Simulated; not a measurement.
Series GaX3: binding per atom (eV) at several levels, gas phase, relaxed structures. Core potentials for I in the def2 sets, no spin–orbit coupling. Binding counts from free atoms in the multiplicity of their measured ground term, without zero-point energy. A dash marks a value that wasn't run or was left out as unsound. The structures are stationary points that may keep the symmetry of their start. Correlated methods freeze inner cores and use unrestricted references for open shells.

```json
{"species": "GaBr3", "state": "singlet", "geometry": "PBE-D4/def2-SVP", "HF/6-31G": "–", "r2SCAN-D4/def2-TZVP": "2.59", "B3LYP-D4/6-31G": "–", "PBE0-D4/def2-SVP": "2.54", "MP2/def2-TZVP": "2.64"}
{"species": "GaF3", "state": "singlet", "geometry": "PBE-D4/def2-TZVP", "HF/6-31G": "2.26", "r2SCAN-D4/def2-TZVP": "3.66", "B3LYP-D4/6-31G": "3.44", "PBE0-D4/def2-SVP": "3.56", "MP2/def2-TZVP": "3.88"}
{"species": "GaH3", "state": "singlet", "geometry": "r2SCAN-D4/def2-TZVP", "HF/6-31G": "1.57", "r2SCAN-D4/def2-TZVP": "2.15", "B3LYP-D4/6-31G": "2.13", "PBE0-D4/def2-SVP": "2.08", "MP2/def2-TZVP": "2.02"}
{"species": "GaI3", "state": "singlet", "geometry": "r2SCAN-D4/def2-SVP", "HF/6-31G": "–", "r2SCAN-D4/def2-TZVP": "2.15", "B3LYP-D4/6-31G": "–", "PBE0-D4/def2-SVP": "2.13", "MP2/def2-TZVP": "2.26"}
{"species": "GaCl3", "state": "singlet", "geometry": "PBE0-D4/def2-SVP", "HF/6-31G": "1.74", "r2SCAN-D4/def2-TZVP": "2.91", "B3LYP-D4/6-31G": "2.45", "PBE0-D4/def2-SVP": "2.87", "MP2/def2-TZVP": "2.96"}
{"species": "Ga(OH)3 (GaO3H3)", "state": "singlet", "geometry": "PBE-D4/def2-SVP", "HF/6-31G": "2.08", "r2SCAN-D4/def2-TZVP": "3.67", "B3LYP-D4/6-31G": "3.41", "PBE0-D4/def2-SVP": "3.57", "MP2/def2-TZVP": "3.72"}
{"species": "Ga(NH2)3 (GaN3H6)", "state": "singlet", "geometry": "PBE0-D4/def2-SVP", "HF/6-31G": "2.01", "r2SCAN-D4/def2-TZVP": "3.32", "B3LYP-D4/6-31G": "3.28", "PBE0-D4/def2-SVP": "3.32", "MP2/def2-TZVP": "3.25"}
{"species": "GaMe3 (C3H9Ga)", "state": "singlet", "geometry": "r2SCAN-D4/def2-SVP", "HF/6-31G": "2.76", "r2SCAN-D4/def2-TZVP": "3.69", "B3LYP-D4/6-31G": "3.69", "PBE0-D4/def2-SVP": "3.71", "MP2/def2-TZVP": "–"}
{"species": "Ga(OMe)3 (C3H9GaO3)", "state": "singlet", "geometry": "PBE-D4/def2-SVP", "HF/6-31G": "2.57", "r2SCAN-D4/def2-TZVP": "3.89", "B3LYP-D4/6-31G": "3.78", "PBE0-D4/def2-SVP": "3.90", "MP2/def2-TZVP": "3.84"}
```

Q: Estimate the column for PBE0-D4/def2-TZVP.

A: GaBr3 2.53; GaF3 3.55; GaH3 2.08; GaI3 2.14; GaCl3 2.86; Ga(OH)3 (GaO3H3) 3.59; Ga(NH2)3 (GaN3H6) 3.33; GaMe3 (C3H9Ga) 3.69; Ga(OMe)3 (C3H9GaO3) 3.87.

Run times: 86 timed runs behind this (inputs of 4 to 16 atoms) took 0.15 to 42 s of wall time each (median 3 s), on 2 to 4 threads of various AMD EPYC, Arm Neoverse and Intel Xeon processors. Of these: B3LYP-D4/6-31G single point (7 runs, 4 to 16 atoms), 0.25 to 1.9 s each on 4 threads; r2SCAN-D4/def2-TZVP relaxation (4 atoms), 1.4 s on 4 threads; PBE-D4/def2-SVP relaxation (3 runs, 4 to 16 atoms), 2.6 to 8 s each on 2 to 4 threads; PBE-D4/def2-TZVP relaxation (4 atoms), 4.2 s on 4 threads; r2SCAN-D4/def2-TZVP single point (19 runs, 4 to 16 atoms), 0.65 to 17 s each on 2 to 4 threads; PBE0-D4/def2-TZVP single point (27 runs, 4 to 16 atoms), 0.35 to 42 s each on 2 to 4 threads. Each time covers all that its run computed. The hosts were shared with other jobs. The program was a development build.
